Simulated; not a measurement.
Consider the ligand exchange at the Si–N bond: `[AlH2][N]([SiH3])[SiH3]` + `CC(N)N` → `CC(N)N[SiH3]` + `[AlH2][NH][SiH3]`.

Isolated molecules relaxed with PBE0-D4/def2-TZVP; ΔE leaves out vibrations. CCSD(T)/CBS adds triple-zeta CCSD(T) − MP2 to the extrapolated MP2 energy (def2 sets, frozen cores). DFT in def2-TZVPP. Each species was taken in one conformer, which may not be the lowest.

```tsv
level	ΔE (kJ/mol)	difference from CCSD(T)/CBS
r2SCAN-D4	6.0	-3.3
PBE0-D4	7.2	-2.1
ωB97M-V	6.4	-2.9
B2PLYP	3.5	-5.8
r2SCAN	5.8	-3.5
MP2/def2-TZVPP	8.4	-0.9
SCS-MP2/def2-TZVPP	7.4	-1.9
MP2/def2-QZVPP	9.1	-0.2
SCS-MP2/def2-QZVPP	7.9	-1.4
HF/CBS(def2)	2.7	-6.6
CCSD(T)/CBS	9.3	0
```

Largest T1 diagnostic among the species: 0.012.

The D4 term adds +4.1 kJ/mol with B3LYP and +1.9 kJ/mol with PBE0; it sums over pairs of atoms, weighted by their polarisabilities, and B3LYP, whose exchange is more repulsive, gets the larger term. In def2-TZVPP, CCSD(T) changes the Hartree–Fock value by +6.5 kJ/mol (the triples alone add +1.1 kJ/mol) and MP2 changes it by +6.5 kJ/mol.

B3LYP here is the variant with VWN-RPA as its local correlation; programs differ in this.

CCSD(T)/CBS has its own doubt, a few kJ/mol and more with outer-core shells, so smaller differences from it don't rank the levels.

Wall times of runs on species here (9 to 15 atoms): PBE0-D4/def2-TZVPP single point (4 runs), 1.9 to 4 s each; CCSD(T)/def2-TZVPP single point (4 runs), 30 s to 18 min each. They ran on 2 to 4 threads of various Arm Neoverse and Intel Xeon processors. The hosts were shared with other jobs. The program was a development build.
